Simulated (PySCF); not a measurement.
Isomers of C5H6NPS.

All values: PBE0/pcSseg-1 (PySCF) at GFN2-xTB geometries, gas phase, one conformer each.

Question: Rank by the highest IAO charge on any atom, highest value first.
A. `[CH3:1][S:2][c:3]1[n:4][cH:5][cH:6][cH:7][p:8]1` with C1–S2–C3–N4 0°
B. `[CH3:1][S:2][c:3]1[cH:4][cH:5][p:6][cH:7][n:8]1` with C1–S2–C3–C4 180°
C. `[CH3:1][S:2][c:3]1[cH:4][n:5][cH:6][p:7][cH:8]1` with C1–S2–C3–C4 0°
D. `[S:1]=[PH2:2][c:3]1[cH:4][cH:5][cH:6][cH:7][n:8]1` with S1–P2–C3–C4 0°

Answer: D (+0.830 e), C (+0.358 e), A (+0.325 e), B (+0.303 e).

Question: Rank by dipole moment, lowest first.
A. `[CH3:1][S:2][c:3]1[n:4][cH:5][cH:6][cH:7][p:8]1` with C1–S2–C3–N4 0°
B. `[CH3:1][S:2][c:3]1[cH:4][cH:5][p:6][cH:7][n:8]1` with C1–S2–C3–C4 180°
C. `[S:1]=[PH2:2][c:3]1[cH:4][cH:5][cH:6][cH:7][n:8]1` with S1–P2–C3–C4 0°

Answer: B (0.81 D), A (2.19 D), C (4.72 D).

All values together:

```csv
SMILES,μ (D),HOMO (eV),LUMO (eV),lowest IAO charge (e),highest IAO charge (e),lowest Hirshfeld charge (e),highest Hirshfeld charge (e)
S=[PH2]c1ccccn1,4.72,-6.74,-1.67,-0.593 (S),+0.830 (P),-0.318 (S),+0.291 (P)
CSc1ccpcn1,0.81,-6.43,-1.72,-0.497 (C),+0.303 (P),-0.138 (N),+0.066 (P)
CSc1ncccp1,2.19,-6.32,-1.90,-0.498 (C),+0.325 (P),-0.140 (N),+0.074 (P)
CSc1cncpc1,2.16,-6.64,-1.91,-0.509 (C),+0.358 (P),-0.148 (N),+0.101 (P)
```

Conformers: `[S:1]=[PH2:2][c:3]1[cH:4][cH:5][cH:6][cH:7][n:8]1` with S1–P2–C3–C4 0°; `[CH3:1][S:2][c:3]1[cH:4][cH:5][p:6][cH:7][n:8]1` with C1–S2–C3–C4 180°; `[CH3:1][S:2][c:3]1[n:4][cH:5][cH:6][cH:7][p:8]1` with C1–S2–C3–N4 0°; `[CH3:1][S:2][c:3]1[cH:4][n:5][cH:6][p:7][cH:8]1` with C1–S2–C3–C4 0°.

Run times: 4 timed runs behind this (PBE0/pcSseg-1 NMR shielding; inputs of 14 atoms) took 24 to 38 s of wall time each, on one thread of Arm Neoverse V1 or Arm Neoverse V2 (where recorded). Some hosts were shared, so the times are rough.
